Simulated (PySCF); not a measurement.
## Telling isomers of C3H2BrNO apart by NMR

Theory: PBE0/pcSseg-1 with gauge-including orbitals, J couplings at B3LYP/pcJ-1 (pcSseg-1 on Br), structure optimised with PBE0-D3(BJ)/def2-SVP, in PySCF 2.14 (isolated molecule, averaged over atoms made equivalent by symmetry, fast rotation or ring inversion, non-relativistic Hamiltonian, single conformer).

Referencing at the same level of theory: 1H (σ = 31.27 ppm) and 13C (σ = 184.41 ppm) against TMS. Multiplet labels drop J under 1 Hz and among equivalent protons, and merge close values. Unscaled 3J(H,H) run several per cent high. Shifts are as computed. Against solution values, carbons near 30 ppm lie about +2 ppm off and those near 130 ppm about +5 ppm; carbons on Br a further +13 ppm (rms about the fit 1.9 ppm; single classes can miss by 10 ppm). Of 1328 compounds with measured shifts, 309 miss one by over three times the rms of a fit or turn the order of signals round; such compounds aren't used in these exercises. Signals without a measured value on file couldn't be tested in this way; 1H shifts scatter by 0.2 ppm about their fit, and single ones miss by 0.5 ppm. Spin–orbit coupling, which shields carbons bonded to Br, is absent.

(1) Tabulate the signals of `Brc1cocn1`, `Brc1ccno1` and their relative energies.

(2) What is the quickest way to tell Brc1cocn1 from Brc1ccno1?

## Answers

(1) 
```json
{"SMILES": "Brc1cocn1", "carbon types": "1×C 2×CH", "δC": "153.4, 142.6, 139.1", "δH": "7.64 (d, 1H), 7.57 (d, 1H)", "E rel. (kcal/mol)": "0.0"}
{"SMILES": "Brc1ccno1", "carbon types": "1×C 2×CH", "δC": "163.5, 155.3, 110.8", "δH": "8.20 (d, 1H), 6.37 (d, 1H)", "E rel. (kcal/mol)": "24.7"}
```

Energies are electronic energies at PBE0/pcSseg-1 on these geometries, without zero-point or thermal terms, each for the one conformer computed, which needn't be the lowest.

(2) Both give the same number of carbon signals, with the same numbers of each carbon type, so the positions decide. The first has an aromatic carbon bearing bromine (C) at 139.1 ppm, the second an aromatic CH at 110.8 ppm. Their most deshielded carbons lie at 153.4 and 163.5 ppm. In the proton spectra the most deshielded non-exchanging signals are 7.64 (d, J = 1.2 Hz, 1H) and 8.20 (d, J = 2.1 Hz, 1H).

Run times: 4 timed runs behind this (inputs of 8 atoms) needed 11 to 43 s of wall time each, on one thread of Arm Neoverse V1 (where recorded). Some hosts were shared, so the times are rough.
